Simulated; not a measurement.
One change: `CB([SiH3])CCl` becomes `CB(C)[SiH3]`.

PBE0-D4/def2-TZVP geometries, multiplicity 1. Each molecule was computed in one conformer, which needn't be the lowest.

```
                                          property  `CB([SiH3])CCl`
               HOMO–LUMO gap (PBE/def2-TZVPP) / eV             4.52
                HOMO energy (PBE0/def2-TZVPP) / eV            -7.85
                 LUMO energy (PBE/def2-TZVPP) / eV            -2.10
size of the dipole moment (ωB97M-V/def2-TZVPP) / D             1.90
           HOMO–LUMO gap (ωB97M-V/def2-TZVPP) / eV            10.82
                 HOMO energy (PBE/def2-TZVPP) / eV            -6.62
```

(1) Give the same properties after the change, and the shifts. (An estimate is asked.)

Answers

(1) The calculation gave: 
```
                                          property  `CB(C)[SiH3]`  shift
               HOMO–LUMO gap (PBE/def2-TZVPP) / eV           4.12  -0.40
                HOMO energy (PBE0/def2-TZVPP) / eV          -7.59   0.26
                 LUMO energy (PBE/def2-TZVPP) / eV          -2.28  -0.18
size of the dipole moment (ωB97M-V/def2-TZVPP) / D           1.38  -0.52
           HOMO–LUMO gap (ωB97M-V/def2-TZVPP) / eV          10.39  -0.43
                 HOMO energy (PBE/def2-TZVPP) / eV          -6.40   0.22
```

With PBE0 the HOMO rises by 0.26 eV and the LUMO falls by 0.18 eV, so the gap narrows by about 0.44 eV. PBE moves the HOMO by 0.22 eV and ωB97M-V by 0.26 eV. Dipoles are sizes alone; their direction can turn.

Positive LUMOs are unbound, so they and the gaps depend on the basis.

Wall-clock times of runs on species here (13 atoms): PBE0-D4/def2-TZVPP single point (2 runs), 2.2 to 7 s each; B97M-V/def2-TZVPP single point, 7 s; wB97M-V/def2-TZVPP single point (2 runs), 9 to 25 s each; PBE0-D4/def2-TZVP relaxation (2 runs), 44 to 60 s each; PBE0-D4/def2-TZVP vibrational analysis, 1.8 min. They ran on 4 threads of Arm Neoverse N1 or Arm Neoverse V2. The hosts were shared with other jobs. The program was a development build.
